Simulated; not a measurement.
Problem. These are the eigenvalues of the occupied orbitals of an atom or ion with whole-number occupations (eV). Calculated with a radial shooting solver on a logarithmic mesh with Libxc functionals: Dirac Kohn-Sham, LB94 model potential, spin-unpolarised, spherical densities, finite nucleus; Fermi nuclear charge, rms radius of each element as measured or else 0.836 A^(1/3) + 0.57 fm.

1s1/2: -120943.0
2s1/2: -24199.26
2p1/2: -23450.34
2p3/2: -19381.33
3s1/2: -7491.763
3p1/2: -7144.861
3p3/2: -6195.494
3d3/2: -5638.437
3d5/2: -5446.399
4s1/2: -3120.790
4p1/2: -2963.868
4p3/2: -2683.142
4d3/2: -2432.751
4d5/2: -2377.655
4f5/2: -2068.517

Which element is it, and in what charge state? The configuration may be excited. Open shells, if any, fill j = l - 1/2 first.

Solution. Z = 93, neptunium, charge +43: Np43+ in [Kr] 4d10 4f4. The list shows which subshells hold electrons but not how many an open one holds; the 1s level, -4444.6 hartree, gives Z - s = 94.3 by -(Z - s)^2/2, which with screening and relativity narrows Z to a few neighbours, and the depths of the outer levels then fix element, charge and occupations together.

The calculation behind this took 0.23 s (wall time) on one thread (processor not recorded).
